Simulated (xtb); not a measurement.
xtb input (GFN-FF):

```bash
xtb mol.xyz --gfnff --opt tight --chrg 0 --uhf 0
```
mol.xyz:
```
2

Cu    -0.00000000    -0.00000000    -1.14569503
Cu     0.00000000     0.00000000     1.14569503
```

Output:

```
           -------------------------------------------------
          |                Calculation Setup                |
           -------------------------------------------------

          ==================== Thresholds ====================
          CN  :   150.00000
          rep :   500.00000
          disp:  2500.00000
          HB1 :   250.00000
          HB2 :   450.00000

          Pauling EN used:
          Z :29  EN :  1.90
          electric field strengths (au): 0.000

           -------------------------------------------------
          |           Force Field Initialization            |
           -------------------------------------------------

          distances ...
          ----------------------------------------
          generating topology and atomic info file ...
          pair mat ...
          computing topology distances matrix with Floyd-Warshall algo ...
          making topology EEQ charges ...
          #fragments for EEQ constrain: 1
          ----------------------------------------
          generating topology and atomic info file ...
          pair mat ...
          computing topology distances matrix with Floyd-Warshall algo ...
          making topology EEQ charges ...
          #fragments for EEQ constrain: 1
          rings ...
          # BATM   0
          # H in HB   0

  atom   neighbors  erfCN metchar sp-hybrid imet pi  qest     coordinates
    1  Cu      1    0.92   0.10         2    2    0   0.000   -0.000000   -0.000000   -2.165050
    2  Cu      1    0.92   0.10         2    2    0  -0.000    0.000000    0.000000    2.165050

          #atoms :   2
          #bonds :   1
          #angl  :   0
          #tors  :   0
          #nmol  :   1
          #optfrag :   1
           -------------------------------------------------
          |                   G F N - F F                   |
          |          A general generic force-field          |
          |                  Version 1.0.3                  |
           -------------------------------------------------
          Number of HB bonds (bound hydrogen)     0
          Number of HB bonds (unbound hydrogen)   0
          Number of XB bonds                      0

 E+G (total)                   0 d,  0 h,  0 min,  0.000 sec
 distance/D3 list               ...        0 min,  0.000 sec (  1.316%)
 non bonded repulsion           ...        0 min,  0.000 sec ( 14.631%)
 dCN                            ...        0 min,  0.000 sec (  2.944%)
 EEQ energy and q               ...        0 min,  0.000 sec ( 24.501%)
 D3                             ...        0 min,  0.000 sec ( 21.811%)
 EEQ gradient                   ...        0 min,  0.000 sec (  4.218%)
 bonds                          ...        0 min,  0.000 sec (  7.222%)
 bend and torsion               ...        0 min,  0.000 sec (  0.849%)
 bonded ATM                     ...        0 min,  0.000 sec (  0.628%)
 HB/XB (incl list setup)        ...        0 min,  0.000 sec ( 11.950%)

         :::::::::::::::::::::::::::::::::::::::::::::::::::::
         ::                     SUMMARY                     ::
         :::::::::::::::::::::::::::::::::::::::::::::::::::::
         :: total energy              -0.040402109689 Eh    ::
         :: gradient norm              0.009930084065 Eh/a0 ::
         ::.................................................::
         :: bond energy               -0.041116006872 Eh    ::
         :: angle energy               0.000000000000 Eh    ::
         :: torsion energy             0.000000000000 Eh    ::
         :: repulsion energy           0.001174756199 Eh    ::
         :: electrostat energy        -0.000000000000 Eh    ::
         :: dispersion energy         -0.000460859016 Eh    ::
         :: HB energy                  0.000000000000 Eh    ::
         :: XB energy                  0.000000000000 Eh    ::
         :: bonded atm energy          0.000000000000 Eh    ::
         :: external energy            0.000000000000 Eh    ::
         :: add. restraining           0.000000000000 Eh    ::
         :: total charge              -0.000000000000 e     ::
         :::::::::::::::::::::::::::::::::::::::::::::::::::::

      -----------------------------------------------------------
     |                   =====================                   |
     |                        A N C O P T                        |
     |                   =====================                   |
     |               Approximate Normal Coordinate               |
     |                Rational Function Optimizer                |
      -----------------------------------------------------------
      -----------------------------------------------------------
     |                   =====================                   |
     |                        A N C O P T                        |
     |                   =====================                   |
     |               Approximate Normal Coordinate               |
     |                Rational Function Optimizer                |
      -----------------------------------------------------------

          ...................................................
          :                      SETUP                      :
          :.................................................:
          :   optimization level             tight          :
          :   max. optcycles                   200          :
          :   ANC micro-cycles                  20          :
          :   degrees of freedom                 1          :
          :.................................................:
          :   RF solver                   davidson          :
          :   write xtbopt.log                true          :
          :   linear (good luck)              true          :
          :   energy convergence         0.1000000E-05 Eh   :
          :   grad. convergence          0.8000000E-03 Eh/α :
          :   maxmium RF displ.          1.0000000          :
          :   Hlow (freq-cutoff)         0.1000000E-01      :
          :   Hmax (freq-cutoff)         5.0000000          :
          :   S6 in model hess.         20.0000000          :
          ...................................................

generating ANC from exact Hessian ...
Using GFN-FF Lindh-Hessian
 Shifting diagonal of input Hessian by    0.0000000000000000
 Lowest  eigenvalues of input Hessian
    0.000000    0.000000    0.000000    0.000000    0.000000    0.120217
 Highest eigenvalues
    0.000000    0.000000    0.000000    0.000000    0.000000    0.120217

........................................................................
.............................. CYCLE    1 ..............................
........................................................................
     iter. time                 ...        0 min,  0.000 sec
 * total energy  :    -0.0404021 Eh     change        0.0000000E+00 Eh
   gradient norm :     0.0099301 Eh/α   predicted     0.0000000E+00 (   0.00%)
   displ. norm   :     0.0820455 α      lambda       -0.8147220E-03
   maximum displ.:     0.0820455 α      in ANC's #1, #1, #1, ...

........................................................................
.............................. CYCLE    2 ..............................
........................................................................
     iter. time                 ...        0 min,  0.000 sec
 * total energy  :    -0.0407908 Eh     change       -0.3887107E-03 Eh
   gradient norm :     0.0003074 Eh/α   predicted    -0.4101016E-03 (   5.50%)
   displ. norm   :     0.0036952 α      lambda       -0.7556681E-06
   maximum displ.:     0.0036952 α      in ANC's #1, #1, #1, ...

........................................................................
.............................. CYCLE    3 ..............................
........................................................................
     iter. time                 ...        0 min,  0.000 sec
 * total energy  :    -0.0407911 Eh     change       -0.3192038E-06 Eh
   gradient norm :     0.0001349 Eh/α   predicted    -0.3786327E-06 (  18.62%)
   displ. norm   :     0.0011272 α      lambda       -0.1004532E-06
   maximum displ.:     0.0011272 α      in ANC's #1, #1, #1, ...

   *** GEOMETRY OPTIMIZATION CONVERGED AFTER 3 ITERATIONS ***

------------------------------------------------------------------------
 total energy gain   :        -0.0003890 Eh       -0.2441 kcal/mol
 total RMSD          :         0.0554020 a0        0.0293 Å
 total power (kW/mol):        -0.3404659 (step)-1059.8601 (real)
------------------------------------------------------------------------

 ANCopt (total)                0 d,  0 h,  0 min,  0.001 sec
 optimizer setup                ...        0 min,  0.000 sec ( 14.784%)
 model hessian                  ...        0 min,  0.000 sec (  3.865%)
 ANC generation                 ...        0 min,  0.000 sec ( 25.494%)
 coordinate transformation      ...        0 min,  0.000 sec (  2.535%)
 single point calculation       ...        0 min,  0.000 sec ( 14.037%)
 optimization log               ...        0 min,  0.000 sec ( 10.497%)
 hessian update                 ...        0 min,  0.000 sec (  0.785%)
 rational function              ...        0 min,  0.000 sec ( 12.633%)

================
 final structure:
================
2
 xtb: 6.7.1
Cu           0.00000000000000        0.00000000000000       -1.17501250950641
Cu           0.00000000000000        0.00000000000000        1.17501250950641
Note: The following floating-point exceptions are signalling: IEEE_DIVIDE_BY_ZERO IEEE_UNDERFLOW_FLAG IEEE_DENORMAL
normal termination of xtb

 Bond Distances (Angstroems)
 ---------------------------
Cu1-Cu2=2.3500       Cu2-Cu1=2.3500
 Cu Cu Rav=2.3500 sigma=0.0000  Rmin=2.3500  Rmax=2.3500     1

 selected bond angles (degree)
 --------------------

 selected dihedral angles (degree)
 ---------------------------------

           -------------------------------------------------
          |                Final Singlepoint                |
           -------------------------------------------------
         :::::::::::::::::::::::::::::::::::::::::::::::::::::
         ::                     SUMMARY                     ::
         :::::::::::::::::::::::::::::::::::::::::::::::::::::
         :: total energy              -0.040791139562 Eh    ::
         :: gradient norm              0.000134918995 Eh/a0 ::
         ::.................................................::
         :: bond energy               -0.041087168286 Eh    ::
         :: angle energy               0.000000000000 Eh    ::
         :: torsion energy             0.000000000000 Eh    ::
         :: repulsion energy           0.000759374055 Eh    ::
         :: electrostat energy         0.000000000000 Eh    ::
         :: dispersion energy         -0.000463345331 Eh    ::
         :: HB energy                  0.000000000000 Eh    ::
         :: XB energy                  0.000000000000 Eh    ::
         :: bonded atm energy          0.000000000000 Eh    ::
         :: external energy            0.000000000000 Eh    ::
         :: add. restraining           0.000000000000 Eh    ::
         :: total charge               0.000000000000 e     ::
         :::::::::::::::::::::::::::::::::::::::::::::::::::::

           -------------------------------------------------
          |                Property Printout                |
           -------------------------------------------------

molecular dipole:
                 x           y           z       tot (Debye)
 q only:        0.000       0.000       0.000       0.000
           -------------------------------------------------
          |                Geometry Summary                 |
           -------------------------------------------------

      molecular mass/u    :      127.0920799
   center of mass at/Å    :        0.0000000       0.0000000       0.0000000
  moments of inertia/u·Å² :        0.0000000E+00   0.1754703E+03   0.1754703E+03
rotational constants/cm⁻¹ :             Infinity   0.9607116E-01   0.9607116E-01

 * 1 selected distances

     #   Z          #   Z                                           value/Å
     0   0          0   0                                         0.0000000 (max)

 * 0 distinct bonds (by element types)

   Z      Z             #   av. dist./Å        max./Å        min./Å

optimized geometry written to: xtbopt.xyz

           -------------------------------------------------
          | TOTAL ENERGY               -0.040791139562 Eh   |
          | GRADIENT NORM               0.000134918995 Eh/α |
           -------------------------------------------------
########################################################################
[WARNING] Runtime exception occurred
-1- gfnff_setup: Could not read topology file.
########################################################################

------------------------------------------------------------------------
------------------------------------------------------------------------
 total:
 SCF:
 ANC optimizer:
```
